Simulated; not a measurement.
Results of a calculation; reference values are marked as such.
Correlation energies from several functionals, in hartree. Species: No+ [Rn] 5f14 7s1; P [Ne] 3s2 3p3; Sn3+ [Kr] 4d10 5s1. Level of theory: non-relativistic Kohn-Sham, PBE, spin-polarised, spherical densities, point nucleus (a radial shooting solver on a logarithmic mesh with Libxc functionals). Every spin shell is full or empty, so the densities are truly spherical. Functionals are evaluated on that one density, not self-consistently.

| functional | No+ | P | Sn3+ |
|---|---|---|---|
| PW92 | -10.936 | -1.1127 | -4.6208 |
| PZ | -10.949 | -1.1079 | -4.6185 |
| Chachiyo | -10.826 | -1.0902 | -4.5613 |
| PBEsol | -7.3349 | -0.61603 | -2.9026 |
| LYP | -5.6243 | -0.56727 | -2.4350 |
| PW91 | -7.0492 | -0.57626 | -2.7775 |
| AM05 | -10.361 | -1.0070 | -4.3083 |
| TPSS | -6.5871 | -0.53001 | -2.5684 |
| revTPSS | -6.6330 | -0.54490 | -2.5961 |
| SCAN | -6.6614 | -0.52345 | -2.5532 |
| r2SCAN | -6.6668 | -0.52818 | -2.5671 |
| Tao-Mo | -6.4748 | -0.47855 | -2.4821 |

Timing: 3 timed runs behind this took 0.15 to 0.39 s of wall time each, on one thread (processor not recorded).
